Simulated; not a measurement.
Consider the substitution at a C–Si bond: `C=C=C[SiH](C)F` + NH₃ → `C=C=CN` + `C[SiH2]F`.

Gas-phase electronic energies from the program, PBE0-D4/def2-TZVP geometries. CBS: MP2 limit from def2 TZ/QZ plus the TZ coupled-cluster correction, frozen cores. This one scheme is used for every species. DFT in def2-TZVPP. B3LYP here is the variant with VWN-RPA as its local correlation; programs differ in this. Each species was taken in one conformer, which may not be the lowest.

`C=C=C[SiH](C)F`:

```xyz
13

C     0.449   -2.421    0.145
C    -0.444   -1.478    0.194
C    -1.301   -0.499    0.236
Si   -0.751    1.257    0.008
C     1.078    1.380   -0.247
F    -1.507    1.854   -1.278
H     0.970   -2.746    1.039
H     0.687   -2.917   -0.790
H    -2.350   -0.727    0.421
H    -1.209    2.076    1.160
H     1.612    1.042    0.644
H     1.400    0.764   -1.089
H     1.364    2.415   -0.445
```

NH₃:

```xyz
4

N    -0.168    0.219   -0.055
H    -0.643   -0.492    0.488
H     0.158   -0.224   -0.904
H     0.652    0.496    0.470
```

`C=C=CN`:

```xyz
9

C    -0.947    0.518   -1.539
C    -0.507    0.118   -0.381
C    -0.080   -0.328    0.771
N     1.248   -0.583    1.127
H    -1.143    1.567   -1.745
H    -1.139   -0.181   -2.350
H    -0.810   -0.598    1.530
H     1.457   -0.349    2.086
H     1.920   -0.163    0.501
```

`C[SiH2]F`:

```xyz
8

C    -0.761    0.417    0.464
Si    0.698   -0.344   -0.387
F     0.185   -1.422   -1.460
H    -1.351   -0.341    0.986
H    -0.424    1.151    1.202
H    -1.411    0.927   -0.250
H     1.489    0.672   -1.127
H     1.576   -1.061    0.572
```

Is it downhill or uphill in electronic energy at CCSD(T)/CBS, and by how much? (An estimate is asked.)

Computed: Uphill: ΔE = +21.5 kcal/mol.

What do these levels give: PBE0-D4, ωB97X-V, ωB97M-V, PBE, r2SCAN, PBE0, B3LYP, HF/def2-TZVPP, HF/def2-QZVPP, MP2/def2-QZVPP, SCS-MP2/def2-QZVPP, HF/CBS(def2)? (Best estimate.)

The calculation gave: PBE0-D4 19.8, ωB97X-V 19.7, ωB97M-V 21.0, PBE 17.7, r2SCAN 20.2, PBE0 18.6, B3LYP 17.7, HF/def2-TZVPP 18.4, HF/def2-QZVPP 18.4, MP2/def2-QZVPP 22.6, SCS-MP2/def2-QZVPP 21.1, HF/CBS(def2) 18.4 kcal/mol.

Largest T1 diagnostic among the species: 0.012.

In def2-TZVPP, CCSD(T) changes the Hartree–Fock value by +2.5 kcal/mol (the triples alone add +0.3 kcal/mol) and MP2 changes it by +3.8 kcal/mol. From PBE to PBE0 (25 % exact exchange), in def2-TZVPP and without D4, ΔE moves by +0.9 kcal/mol.

Wall times of runs on species here (4 to 13 atoms): PBE0-D4/def2-TZVPP single point (4 runs), 0.46 to 3.1 s each on 2 to 4 threads; wB97X-V/def2-TZVPP single point (4 runs), 1.9 to 8.5 s each on 2 to 4 threads; wB97M-V/def2-TZVPP single point (4 runs), 1.9 to 12 s each on 2 to 4 threads; MP2/def2-QZVPP single point (3 runs), 11 to 25 s each on 2 to 4 threads; PBE0-D4/def2-TZVP relaxation (4 runs), 2.4 to 73 s each on 2 to 4 threads; PBE0-D4/def2-TZVP vibrational analysis (3 runs), 7.5 to 98 s each on 2 threads. They ran on various AMD EPYC and Arm Neoverse processors (where recorded). Some hosts were shared, and the program was a development build.
